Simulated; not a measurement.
All-electron atom: Ra4+ in [Hg] 6p4. All-electron calculation, non-relativistic Kohn-Sham, r2SCAN, spin-polarised, spherical densities, point nucleus; open shells are filled with parallel spins first (spin-orbit coupling, left out, can overturn this in heavy ions); meta-GGA in the generalised Kohn-Sham scheme; relativity is left out, which matters for an element this heavy. Program: a radial shooting solver on a logarithmic mesh with Libxc functionals.

Unscreened Slater integrals over Kohn-Sham orbitals (hartree). They are taken over the spin-up orbitals.

| integral | value |
|---|---|
| F0(6p,6p) | 0.45137 |
| F2(6p,6p) | 0.25085 |
| F0(6p,6s) | 0.47120 |
| G1(6p,6s) | 0.32660 |
| F0(6p,5d) | 0.54767 |
| F2(6p,5d) | 0.18080 |
| G1(6p,5d) | 0.051449 |
| G3(6p,5d) | 0.050428 |
| F0(6s,6s) | 0.49518 |
| F0(6s,5d) | 0.59210 |
| G2(6s,5d) | 0.072387 |
| F0(5d,5d) | 0.91576 |
| F2(5d,5d) | 0.48690 |
| F4(5d,5d) | 0.33092 |

Derived for the open shells (J is the average intra-shell exchange parameter used in DFT+U). 6p: J = F2/5 = 0.05017 hartree.

Time and hardware: the calculation behind this needed 0.21 s (wall time) on one thread (processor not recorded).
